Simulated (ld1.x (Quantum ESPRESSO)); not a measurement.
Transferability test, TM potential for francium (Fr)

Fr (Z = 87), norm-conserving Troullier–Martins (Kleinman–Bylander form), made with ld1.x (Quantum ESPRESSO) 7.5 (PBE, scalar-relativistic). Core [Xe] 4f14 5d10, reference 6s2 6p6 7s1 7p0. Waves: 6s (bound): rc 1.75 bohr; 6p (bound): rc 3.00 bohr; 6d channel at 0.45 Ry: rc 2.70 bohr. Local part: the d channel. Core correction: a·sin(br)/r model core inside 1.00 bohr.

Occupied shells without a wave of their own: 7s. They enter only through the test configuration that unscreens the potential, and ld1.x also counts them in the model core charge.

Energies are relative to the spin-unpolarised reference configuration 6s2 6p6 7s1 7p0; without spin polarisation the order of configurations can differ from experiment.

ld1.x takes every shell without a wave as core, so the model core holds the 7s electrons as well and exchange and correlation see them twice. This cancels in the reference configuration, but the file is broken for other ones, and its errors say nothing about a proper core correction.

| valence configuration | charge | ΔE all-electron (eV) | error AE − PS (meV) |
| --- | --- | --- | --- |
| 6s2 6p6 7s0 7p0 | +1 | 4.036 | -211 |
| 6s2 6p6 7s0.5 7p0 | +0.5 | 1.534 | -70 |
| 6s2 6p6 7s0 7p1 | 0 | 1.607 | -119 |
| 6s2 6p5 7s1 7p0 | +1 | 16.276 | +3.5 |
| 6s1 6p6 7s1 7p0 | +1 | 33.308 | +63 |

Levels in the configuration 6s2 6p5 7s1 7p0:

```csv
level,all-electron (eV),pseudo (eV)
6s,-37.471,-37.391
6p,-20.566,-20.527
7s,-7.463,-7.704
```

Time and hardware: the calculation behind this took 1.2 s (wall time) on one thread (processor not recorded).
